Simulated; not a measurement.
`[CH3][Ge][Br]` + `O[SiH3]` → `[CH3][Ge][O][SiH3]` + HBr at 600 K and 1 bar (ligand exchange at a Ge–Br bond).

Isolated molecules relaxed with PBE0-D4/def2-TZVP; ΔE leaves out vibrations. CCSD(T)/CBS is the MP2 limit (def2-TZVPP, def2-QZVPP) plus CCSD(T) − MP2 in def2-TZVPP, frozen cores. For Br, Ge outer-core shells are correlated without core-valence functions, which leaves a few kJ/mol of doubt a bond. Scalar relativity is left out up to krypton. One conformer a species, not always the lowest.

```tsv
species	CCSD(T)/CBS energy (Eh)	H − E (kJ/mol)	S (J/(mol·K))
`[CH3][Ge][Br]`	-4689.31568	135.0	378.1
`O[SiH3]`	-366.69042	135.7	307.9
`[CH3][Ge][O][SiH3]`	-2482.07221	231.2	458.2
HBr	-2573.91920	33.5	219.1
```

H − E and S are ideal-gas, rigid-rotor, harmonic terms from PBE0-D4/def2-TZVP, for one conformer and one mirror image of each species. 1 Eh = 2625.50 kJ/mol, R = 8.31446 J/(mol·K).

By hand: ΔE, ΔH, ΔS and ΔG.

ΔE = (-2482.07221) + (-2573.91920) − (-4689.31568) − (-366.69042) = 0.01469 Eh = 38.6 kJ/mol. Δ(H − E) = 231.2 + 33.5 − 135.0 − 135.7 = -6.0, so ΔH = 32.6 kJ/mol. ΔS = 458.2 + 219.1 − 378.1 − 307.9 = -8.7 J/(mol·K). ΔG = 32.6 − 600 × (-8.7)/1000 = 37.8 kJ/mol.

By hand: the equilibrium constant, and the temperature at which ΔG would vanish if ΔH and ΔS stayed fixed.

log₁₀ K = −ΔG/(RT ln 10) = -3.3. ΔH and −TΔS have one sign here, so there is no such temperature.

The number of gas molecules stays the same, so ΔS is small and ΔH decides. A doubt of 5 kJ/mol in ΔE shifts log₁₀ K by 0.4 here. Other conformers and mirror images would add mixing entropy, several J/(mol·K) or more a flexible species. These are equilibria of isolated gas molecules and say nothing of rates. Largest T1 diagnostic: 0.013 (customary marks: 0.02 for closed shells, 0.045 for open ones).

ΔS is within the doubt of such terms, so its sign, and with it that verdict, could turn.

Wall times of runs on species here (2 to 10 atoms): PBE0-D4/def2-TZVPP single point (4 runs), 0.5 to 6.5 s each on 2 threads; CCSD(T)/def2-QZVPP single point, 6.5 s on 2 threads; MP2/def2-QZVPP single point (3 runs), 4.3 to 21 s each on 2 threads, plus one NVIDIA H100 GPU for one of the runs; PBE0-D4/def2-TZVP vibrational analysis (4 runs), 3.5 s to 7.9 min each on 2 threads. The processor was AMD EPYC 7R13 (where recorded). Some hosts and some GPUs were shared, and the program was a development build.
